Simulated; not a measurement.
Species: Ne I. Configuration: [Ne]. Method: Dirac Kohn-Sham, OLYP, spin-unpolarised, spherical densities, finite nucleus; Fermi nuclear charge, rms radius 3.0055 fm; computed with a radial shooting solver on a logarithmic mesh with Libxc functionals.

Normalised radial functions P(r) = r R(r) (large component), r in bohr:

r,1s1/2,2p3/2
0.01044,0.5751,0.0030
0.01296,0.6956,0.0045
0.01595,0.8308,0.0067
0.01964,0.9854,0.0100
0.02438,1.1660,0.0151
0.03002,1.3566,0.0223
0.03696,1.5582,0.0326
0.04587,1.7696,0.0482
0.05647,1.9611,0.0694
0.06953,2.1225,0.0989
0.08629,2.2343,0.1409
0.1062,2.2640,0.1949
0.1308,2.1964,0.2646
0.1623,2.0119,0.3551
0.1999,1.7306,0.4588
0.2461,1.3757,0.5753
0.3054,0.9802,0.7018
0.376,0.6291,0.8169
0.4667,0.3421,0.9109
0.5746,0.1597,0.9590
0.7075,0.0605,0.9533
0.8781,0.0169,0.8876
1.081,0.0036,0.7751
1.331,0.0005,0.6307
1.652,0.0000,0.4697
2.034,0.0000,0.3264
2.504,0.0000,0.2094
3.108,0.0000,0.1196
3.827,0.0000,0.0609

1s1/2: eigenvalue -830.86 eV, 0 radial nodes, <r> = 0.158 bohr, 90 % of the charge inside 0.282 bohr. 2p3/2: eigenvalue -13.323 eV, 0 radial nodes, <r> = 0.981 bohr, 90 % of the charge inside 1.73 bohr.

The run behind this took 0.08 s of wall time on one thread (processor not recorded).
